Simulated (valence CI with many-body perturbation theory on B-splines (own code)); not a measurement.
**Energy levels of Bk47+**

Computed by relativistic CI+MBPT: four valence electrons over a frozen Dirac-Fock core [Kr] 4d10, radial functions for each j: 7 s, 7 p, 7 d, 7 f, 4 g, 2 h, with the one-electron correlation potential Σ1, the two-electron term Σ2, the three-electron term Σ3, Breit, model QED; selected CI, second order for the rest, scaled by the run's own slope (own B-spline code, finite nucleus).

No measured spectrum was set against this ion. As an estimate, large intervals hold to a few tenths of a per cent, small ones and those within an open d or f shell to about a per cent. The list stops below the first excitations out of the core.

Levels 46 to 90 of 107, with energies above the lowest level, (4f5/2^4) J=4. "Leading %" is the weight of the configuration and term that name the level; weights of strongly mixed levels are sums over their largest components and can fall short. In the jj column 3d3/2^4 stands for four electrons in 3d with j = 3/2.

| No. | Configuration | Term | J | E (eV) | Leading % | Leading jj | g | Second component |
| --- | --- | --- | --- | --- | --- | --- | --- | --- |
| 46 | 4f⁴ | ³H | 5 | 51.116 | 37 | 4f5/2^2 4f7/2^2 (81 %) | 1.095 | 15 % 4f⁴ ³G |
| 47 | 4f⁴ | ³G | 4 | 51.706 | 54 | 4f5/2^2 4f7/2^2 (92 %) | 1.013 | 20 % 4f⁴ ³H |
| 48 | 4f⁴ | ³G | 3 | 51.775 | 43 | 4f5/2^2 4f7/2^2 (88 %) | 0.981 | 28 % 4f⁴ ³F |
| 49 | 4f⁴ | ⁵D | 2 | 51.847 | 40 | 4f5/2^2 4f7/2^2 (88 %) | 1.147 | 26 % 4f⁴ ³F |
| 50 | 4f⁴ | ⁵D | 3 | 52.471 | 33 | 4f5/2^2 4f7/2^2 (85 %) | 1.157 | 32 % 4f⁴ ³F |
| 51 | 4f⁴ | ¹L | 8 | 53.208 | 50 | 4f5/2^2 4f7/2^2 (97 %) | 1.048 | 45 % 4f⁴ ³K |
| 52 | 4f⁴ | ⁵D | 0 | 53.722 | 55 | 4f5/2^2 4f7/2^2 (93 %) |  | 25 % 4f⁴ ¹S |
| 53 | 4f⁴ | ³K | 7 | 54.158 | 60 | 4f5/2^2 4f7/2^2 (82 %) | 1.059 | 31 % 4f⁴ ³I |
| 54 | 4f⁴ | ³K | 7 | 55.540 | 50 | 4f5/2 4f7/2^3 (78 %) | 1.051 | 27 % 4f⁴ ⁵I |
| 55 | 4f⁴ | ³H | 5 | 56.847 | 45 | 4f5/2^2 4f7/2^2 (81 %) | 1.043 | 26 % 4f⁴ ³G |
| 56 | 4f⁴ | ³F | 3 | 56.916 | 36 | 4f5/2^2 4f7/2^2 (85 %) | 1.061 | 25 % 4f⁴ ³D |
| 57 | 4f⁴ | ⁵I | 8 | 57.051 | 44 | 4f5/2 4f7/2^3 (88 %) | 1.086 | 25 % 4f⁴ ¹L |
| 58 | 4f⁴ | ¹I | 6 | 57.249 | 41 | 4f5/2^2 4f7/2^2 (89 %) | 1.039 | 31 % 4f⁴ ³I |
| 59 | 4f⁴ | ³G | 4 | 57.825 | 33 | 4f5/2^2 4f7/2^2 (85 %) | 1.045 | 24 % 4f⁴ ³F |
| 60 | 4f⁴ | ³P | 2 | 58.836 | 39 | 4f5/2^2 4f7/2^2 (80 %) | 1.162 | 26 % 4f⁴ ³D |
| 61 | 4f⁴ | ³P | 1 | 59.544 | 52 | 4f5/2^2 4f7/2^2 (78 %) | 1.118 | 33 % 4f⁴ ³D |
| 62 | 4f⁴ | ³G | 4 | 60.476 | 46 | 4f5/2 4f7/2^3 (69 %) | 1.028 | 20 % 4f⁴ ³H |
| 63 | 4f⁴ | ³F | 2 | 61.406 | 39 | 4f5/2 4f7/2^3 (78 %) | 1.181 | 28 % 4f⁴ ³P |
| 64 | 4f⁴ | ³L | 9 | 61.581 | 72 | 4f5/2 4f7/2^3 (100 %) | 1.076 | 28 % 4f⁴ ³M |
| 65 | 4f⁴ | ³H | 6 | 62.041 | 54 | 4f5/2 4f7/2^3 (80 %) | 1.122 | 24 % 4f⁴ ³I |
| 66 | 4f⁴ | ³I | 5 | 62.149 | 27 | 4f5/2 4f7/2^3 (91 %) | 1.088 | 19 % 4f⁴ ⁵F |
| 67 | 4f⁴ | ³D | 1 | 62.186 | 55 | 4f5/2 4f7/2^3 (89 %) | 0.770 | 28 % 4f⁴ ³P |
| 68 | 4f⁴ | ³F | 3 | 62.469 | 41 | 4f5/2 4f7/2^3 (95 %) | 1.180 | 36 % 4f⁴ ³D |
| 69 | 4f⁴ | ³H | 4 | 63.723 | 34 | 4f5/2 4f7/2^3 (50 %) | 1.052 | 20 % 4f⁴ ³F |
| 70 | 4f⁴ | ³I | 7 | 65.233 | 49 | 4f5/2 4f7/2^3 (97 %) | 1.057 | 40 % 4f⁴ ¹K |
| 71 | 4f⁴ | ³F | 2 | 65.908 | 40 | 4f5/2^2 4f7/2^2 (58 %) | 1.051 | 32 % 4f⁴ ³P |
| 72 | 4f⁴ | ³M | 10 | 66.066 | 50 | 4f5/2 4f7/2^3 (95 %) | 1.044 | 50 % 4f⁴ ¹N |
| 73 | 4f⁴ | ³H | 6 | 66.567 | 58 | 4f5/2^2 4f7/2^2 (47 %) | 1.128 | 18 % 4f⁴ ¹I |
| 74 | 4f⁴ | ¹G | 4 | 67.048 | 46 | 4f5/2 4f7/2^3 (84 %) | 1.035 | 24 % 4f⁴ ³F |
| 75 | 4f⁴ | ³F | 4 | 67.389 | 28 | 4f5/2 4f7/2^3 (58 %) | 1.149 | 22 % 4f⁴ ⁵D |
| 76 | 4f⁴ | ³H | 5 | 68.287 | 36 | 4f5/2 4f7/2^3 (85 %) | 1.105 | 26 % 4f⁴ ³G |
| 77 | 4f⁴ | ³G | 3 | 68.340 | 50 | 4f5/2 4f7/2^3 (88 %) | 0.914 | 33 % 4f⁴ ³F |
| 78 | 4f⁴ | ³H | 6 | 68.582 | 33 | 4f5/2 4f7/2^3 (93 %) | 1.048 | 30 % 4f⁴ ¹I |
| 79 | 4f⁴ | ¹D | 2 | 69.115 | 52 | 4f5/2 4f7/2^3 (79 %) | 0.966 | 22 % 4f⁴ ³D |
| 80 | 4f⁴ | ³G | 5 | 69.194 | 53 | 4f5/2 4f7/2^3 (85 %) | 1.095 | 30 % 4f⁴ ³H |
| 81 | 4f⁴ | ¹I | 6 | 70.558 | 41 | 4f5/2 4f7/2^3 (54 %) | 1.068 | 35 % 4f⁴ ³H |
| 82 | 4f⁴ | ³F | 3 | 71.023 | 38 | 4f5/2 4f7/2^3 (91 %) | 1.126 | 23 % 4f⁴ ³G |
| 83 | 4f⁴ | ¹G | 4 | 71.583 | 36 | 4f5/2 4f7/2^3 (58 %) | 1.061 | 32 % 4f⁴ ³F |
| 84 | 4f⁴ | ³K | 8 | 71.954 | 49 | 4f5/2 4f7/2^3 (97 %) | 1.054 | 46 % 4f⁴ ¹L |
| 85 | 4f⁴ | ³I | 7 | 73.694 | 60 | 4f5/2 4f7/2^3 (97 %) | 1.084 | 28 % 4f⁴ ³K |
| 86 | 4f⁴ | ³H | 4 | 76.440 | 58 | 4f5/2 4f7/2^3 (60 %) | 0.971 | 32 % 4f⁴ ³F |
| 87 | 4f⁴ | ³P | 2 | 76.550 | 46 | 4f5/2 4f7/2^3 (55 %) | 1.221 | 22 % 4f⁴ ³D |
| 88 | 4f⁴ | ³K | 8 | 77.214 | 48 | 4f7/2^4 (94 %) | 1.094 | 19 % 4f⁴ ¹L |
| 89 | 4f⁴ | ³D | 1 | 77.420 | 56 | 4f5/2 4f7/2^3 (90 %) | 0.931 | 29 % 4f⁴ ³P |
| 90 | 4f⁴ | ³G | 5 | 77.487 | 47 | 4f5/2 4f7/2^3 (84 %) | 1.084 | 25 % 4f⁴ ³H |

Where two levels of one J and parity lie close, their mixing, g and order are uncertain.

Time and hardware: the calculation behind this took 2.9 min of wall time on one thread of Intel Xeon at 2.3 GHz. The host was shared, so the time is rough.
